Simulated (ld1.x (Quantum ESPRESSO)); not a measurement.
# Building the TM potential for Cl (LDA (PZ), scalar-relativistic).

```json
{
  "Element": "chlorine (Cl)",
  "Generator": "ld1.x (Quantum ESPRESSO) 7.5",
  "Type": "norm-conserving Troullier–Martins (Kleinman–Bylander form)",
  "Functional": "LDA (PZ)",
  "Relativity": "scalar-relativistic",
  "Frozen core": "[Ne]",
  "Valence charge": "7",
  "Reference configuration": "3s2 3p5",
  "Partial waves": "3p (bound): rc 1.15 bohr; 3d channel at 0.25 Ry: rc 0.72 bohr; 3s (bound): rc 0.95 bohr",
  "Local potential": "the s channel",
  "Core correction": "Bessel-smoothed model core inside 0.60 bohr"
}
```

All-electron outer shells of the reference configuration (LDA (PZ), scalar-relativistic, ld1.x):

```tsv
shell	level (eV)	outermost node (bohr)	outermost maximum (bohr)
2s	-251.73	0.12	0.36
2p	-191.63	–	0.30
3s	-20.69	0.56	1.27
3p	-8.70	0.53	1.43
```

Q: Does the generator finish with these settings?

A: Yes, a potential is produced and its reference levels are reproduced.

Q: Estimate the cutoffs (Ry, on a coarse ladder) from which the occupation-weighted sum of valence levels, in a spherical-Bessel basis at the reference potential, stays within 10 and 1 mRy of its value at 400 Ry.

A: 140 Ry and 260 Ry.

Q: What does a ghost test show?

A: No extra level below or beside the all-electron valence levels (p, d, s, f tested).

Q: Which valence shell sets the plane-wave cutoff?

A: 3s: its level needs 230 Ry to come within 1 mRy, against 80 Ry for 3p.

Q: Tests: 3s2 3p4; 3s2 3p3; 3s2 3p2; 3s2 3p1; 3s2 3p5.3; 3s1 3p5; 3s1 3p6. Which has the largest error in its energy relative to the reference configuration, and how large is it?

A: 3s2 3p1, with +274 meV (all-electron minus pseudo) on +130.27 eV.

Run time: the calculation behind this took 1 s of wall time on one thread (processor not recorded).
